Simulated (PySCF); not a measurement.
Gas-phase reaction: 2 GeH2 + 3 C4H8 (1-butene) ⇌ 2 CH3GeH3 + 2 C5H8 (cyclic)

Computed with PySCF and rigid-rotor harmonic-oscillator thermochemistry at 1 bar. † marks an energy on the PBE0/def2-TZVP geometry and frequencies; other levels use their own. MP2 and CCSD(T) freeze the core. 6-31G* has spherical d functions here. All species are closed-shell singlets. B3LYP is the form with VWN-RPA correlation. Ge: all electrons, no relativistic terms. GeH2: computed as isolated molecules; such fragments, hydroxides, amides, oligomers or adducts are transient or little studied in the gas. MP2 isn't extrapolated to the basis-set limit. CCSD(T) isn't extrapolated to the basis-set limit.

```csv
level,"ΔH°(298 K), kJ"
B3LYP/6-31G*,(withheld)
CCSD(T)/def2-SVP†,-357
HF/6-31G*,-311
HF/def2-TZVP†,(withheld)
MP2/def2-SVP†,-412
PBE0/def2-SVP†,-401
LDA/def2-TZVP†,(withheld)
ωB97M-V/def2-TZVP†,-358
ωB97X-V/def2-TZVP†,(withheld)
```

Complete the blanks.


- B3LYP/6-31G*, ΔH°(298 K), kJ: -305
- HF/def2-TZVP†, ΔH°(298 K), kJ: -309
- LDA/def2-TZVP†, ΔH°(298 K), kJ: -455
- ωB97X-V/def2-TZVP†, ΔH°(298 K), kJ: -394
